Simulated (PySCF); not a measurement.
Nuclear repulsion and electron count by hand

System: ClF, charge +1, doublet, at a GFN2-xTB geometry (a state made from the parent by changing its charge; the spin is typed, not shown lowest). Level: MP2/def2-TZVP (PySCF). Sums are taken with unrounded values, so a last digit can differ.

Coordinates (Å):

```
atom        x        y         z
----  -------  -------  --------
F1    0.00000  0.00000  -1.04610
Cl2   0.00000  0.00000   0.55382
```

**Question.** Work out the nuclear repulsion energy and the numbers of alpha and beta electrons.

**Answer.** In atomic units each pair adds Z_i Z_j / r_ij, with r in bohr (1 bohr = 0.529177 Å).
| pair | r (Å) | r (bohr) | Z_i Z_j | term (Eh) |
|---|---|---|---|---|
| F1-Cl2 | 1.5999 | 3.0234 | 153 | 50.6051 |
The sum is 50.6051 Eh; PySCF gives 50.6051 Eh. The atomic numbers add up to 26, so at charge +1 there are 25 electrons; multiplicity 2 means 1 unpaired, so 13 alpha and 12 beta.
